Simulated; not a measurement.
The gradient vanishes at this geometry of TaH5.

```xyz
6

Ta     0.0009    -0.0027     0.0000
H      1.8252     0.0313     0.0000
H      0.5548     1.7126     0.0000
H     -1.4555     1.0594     0.0000
H     -1.4951    -1.0474     0.0000
H      0.5697    -1.7532     0.0000
```
Charge 0, spin multiplicity 1.

Question: A frequency calculation with PBE-D3(BJ)/def2-TZVP with def2 ECPs, restricted as run follows. What does it show?

Answer: Saddle of order 4, 1638i, 1513i, 1439i, 548i cm⁻¹. Harmonic wavenumbers (cm⁻¹): 1638i, 1513i, 1439i, 548i, 559, 695 (the lowest ones). The lowest imaginary mode moves mainly H6, H5, H2. Stepping along it and relaxing lowers the energy by 84.0 kcal/mol: the bonds are kept, in a shape that is five-coordinate with largest angles of 124° and 124° (that point against this one: H–Ta 1.76/1.80 against 1.80/1.82/1.84 Å; sorted bond angles differing by up to 45°), and the point group is then C4v (minimum). The finite-difference Hessian keeps the D3 coordination weights fixed. Spin–orbit coupling is left out, which matters for heavy atoms.
